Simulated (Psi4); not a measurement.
Intended: Al, charge -1, triplet (a gas-phase anion, which may not be bound at this level), CCSD/6-31G* in Psi4.

Psi4 was given this input:
```
memory 2 GB

molecule {
-1 3
Al    0.00000000    0.00000000    0.00000000
}

set {
  basis 6-31g*
  reference uhf
  basis_set df
}

energy('ccsd')
print_variables()
```

It wrote (shortened):

```
Error: option BASIS_SET is not contained in the list of available options.

Error: option BASIS_SET is not contained in the list of available options.

Did you mean?

Did you mean?

Traceback (most recent call last):
  File "psi4", line 375, in <module>
  File "<string>", line 22, in <module>

RuntimeError:
Fatal Error: BASIS_SET is not a valid option.
The most recent 5 function calls were:

psi::PsiException::PsiException(std::__cxx11::basic_string<char, std::char_traits<char>, std::allocator<char> >, char const*, int)

Printing out the relevant lines from the Psithon --> Python processed input file:
    Al    0.00000000    0.00000000    0.00000000
    """)
    core.IO.set_default_namespace("")
    core.set_global_option("BASIS", "6-31g*")
    core.set_global_option("REFERENCE", "uhf")
--> core.set_global_option("BASIS_SET", "df")
    energy('ccsd')
    print_variables()

!----------------------------------------------------------------------------------!
!                                                                                  !
! Fatal Error: BASIS_SET is not a valid option.                                    !
! The most recent 5 function calls were:                                           !
! psi::PsiException::PsiException(std::__cxx11::basic_string<char,                 !
!     std::char_traits<char>, std::allocator<char> >, char const*, int)            !
!                                                                                  !
!----------------------------------------------------------------------------------!
```

What went wrong, and how is it mended?

An option was typed that Psi4 doesn't have. The program stops before any SCF cycle: `Fatal Error: BASIS_SET is not a valid option.`. Mend: drop it, or use the name from the manual with a value that fits.
```diff
   reference uhf
-  basis_set df
 }
```
The mended run converges to -241.90030 Eh.
